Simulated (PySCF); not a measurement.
Mg(F)(Me) (CH₃FMg), SMILES [CH3][Mg][F]. Heavy atoms are numbered as in [Mg:1]([F:2])[CH3:3]. Hydrogens are named by the atom that carries them.

The structure is a stationary point at r2SCAN-D4/def2-TZVP.

Computed with M06-2X/def2-TZVPD run with PySCF.

Atomic charges (e), one atom of each kind:

```json
[
 {"atom": "Mg1", "IAO": "1.53", "meta-Löwdin": "[?]"},
 {"atom": "F2", "IAO": "-0.90", "meta-Löwdin": "[?]"},
 {"atom": "C3 (CH3)", "IAO": "-1.04", "meta-Löwdin": "[?]"},
 {"atom": "H on C3", "IAO": "0.14", "meta-Löwdin": "[?]"}
]
```

**Question.** Fill in the missing entries. (The exact figures need the calculation; the answer reports its results.)

**Answer.** 
- Mg1, meta-Löwdin: 1.45
- F2, meta-Löwdin: -0.88
- C3 (CH3), meta-Löwdin: -0.89
- H on C3, meta-Löwdin: 0.11
